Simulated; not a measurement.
Basis sets compared for ZnEt2 (C4H10Zn). Charge 0, multiplicity 1. Geometry PBE-D4/def2-SVP. The program on 4 threads of AMD EPYC 7B13 on a shared host; times are rough, and most runs start from earlier orbitals.

Cartesian coordinates in Å:
```
C 0.3587 0.7614 -1.7727
C 0.9667 -0.2077 -2.7979
C -0.3667 -0.7670 1.7726
C -0.9595 0.2117 2.7978
Zn -0.0037 -0.0050 -0.0010
H 1.0279 1.6398 -1.6298
H -0.5965 1.1822 -2.1606
H 1.1516 0.2781 -3.7821
H 1.9420 -0.6182 -2.4601
H 0.3063 -1.0788 -2.9947
H 0.5853 -1.1974 2.1574
H -1.0464 -1.6380 1.6346
H -1.1454 -0.2693 3.7842
H -0.2886 1.0760 2.9893
H -1.9316 0.6320 2.4631
```

Another isomer (singlet) lies 0.23 eV lower at PBE0-D4/def2-TZVP; other spin states weren't run for this one.

Binding counts from free atoms (C triplet, Zn singlet, H doublet) in the same basis, without a counterpoise term.

```
           level  functions  energy (Eh)  HOMO (eV)  LUMO (eV)  binding per atom (eV)  wall time
 PBE-D4/def2-SVP        137   -1936.9525      -5.28      -0.27                   3.82      1.1 s
PBE0-D4/def2-SVP        137   -1937.0132      -6.43       0.44                   3.79      1.7 s
```

(1) Estimate the rows for PBE-D4/def2-TZVP (with forces), PBE0-D4/def2-TZVP.

Answers

(1) 
| level | functions | energy (Eh) | HOMO (eV) | LUMO (eV) | binding per atom (eV) | wall time |
| --- | --- | --- | --- | --- | --- | --- |
| PBE-D4/def2-TZVP (with forces) | 232 | -1937.3889 | -5.42 | -0.82 | 3.77 | 2.4 s |
| PBE0-D4/def2-TZVP | 232 | -1937.4345 | -6.51 | -0.09 | 3.73 | 3.3 s |
